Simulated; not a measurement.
Computed with an electronic-structure code on PBE0-D4/def2-TZVP structures; ΔE is electronic, products minus reactants. CCSD(T)/CBS adds triple-zeta CCSD(T) − MP2 to the extrapolated MP2 energy (def2 sets, frozen cores). This one scheme is used for every species. DFT in def2-TZVPP. Each species was taken in one conformer, which may not be the lowest.

Reaction (formal hydrolysis of the Al–S bond): `C[SiH2][AlH][S][AlH2]` + H₂O → `C[SiH2][AlH][OH]` + `[AlH2][SH]`

`C[SiH2][AlH][S][AlH2]`:

Cartesian coordinates in Å:
```
C 1.783 1.060 -0.202
Si 0.330 0.454 -1.235
Al -1.868 0.685 -0.157
S -2.748 -0.865 1.123
Al -0.994 -2.084 1.538
H 1.660 2.113 0.062
H 1.871 0.481 0.719
H 2.714 0.958 -0.763
H 0.552 -0.968 -1.636
H 0.288 1.240 -2.507
H -2.820 1.935 -0.379
H 0.446 -1.548 1.156
H -1.213 -3.461 2.280
```

H₂O:

Cartesian coordinates in Å:
```
O -0.240 -0.286 0.111
H 0.030 0.481 0.621
H 0.210 -0.195 -0.732
```

`C[SiH2][AlH][OH]`:

Cartesian coordinates in Å:
```
C 1.223 0.075 1.345
Si -0.607 0.095 0.910
Al -1.044 -0.068 -1.495
O 0.337 -0.269 -2.470
H 1.739 0.916 0.877
H 1.692 -0.843 0.985
H 1.369 0.138 2.425
H -1.301 -1.030 1.609
H -1.237 1.342 1.443
H -2.467 -0.008 -2.208
H 0.296 -0.348 -3.422
```

`[AlH2][SH]`:

Z-matrix (Å, degrees):
```
Al
S 1 2.181
H 1 1.579 2 116.5
H 1 1.581 2 118.9 3 -180.0
H 2 1.344 1 93.7 3 180.0
```

**Question.** Is it downhill or uphill in electronic energy at CCSD(T)/CBS, and by how much? (Best estimate.)

**Answer.** The program gave: Downhill: ΔE = -9.8 kJ/mol.

**Question.** What do these levels give: PBE0-D4, PBE, PBE0, r2SCANh, CCSD/def2-SVP, HF/def2-QZVPP? (Best estimate.)

**Answer.** The calculation gave: PBE0-D4 -4.8, PBE -15.8, PBE0 -11.8, r2SCANh -15.3, CCSD/def2-SVP -23.6, HF/def2-QZVPP -30.9 kJ/mol.

Largest T1 diagnostic among the species: 0.012.

From r2SCAN to r2SCAN0 (25 % exact exchange), in def2-TZVPP and without D4, ΔE moves by +3.3 kJ/mol. At CCSD(T), def2-SVP lies −11.6 kJ/mol from the extrapolated value and def2-TZVPP −5.0 kJ/mol.

Wall-clock times of runs on species here (3 to 13 atoms): CCSD(T)/def2-SVP single point (4 runs), 0.15 to 6 s each; PBE0-D4/def2-TZVPP single point (4 runs), 0.2 to 6 s each; PBE0-D4/def2-TZVP relaxation (4 runs), 0.8 s to 2.5 min each; MP2/def2-QZVPP single point (2 runs), 22 to 39 s each; PBE0-D4/def2-TZVP vibrational analysis (4 runs), 0.8 s to 4.6 min each; CCSD(T)/def2-TZVPP single point (4 runs), 0.3 s to 13 min each. They ran on 2 to 4 threads of Arm Neoverse V1 or Intel Xeon Platinum 8488C (where recorded). Some hosts were shared, so the times are rough. The program was a development build.
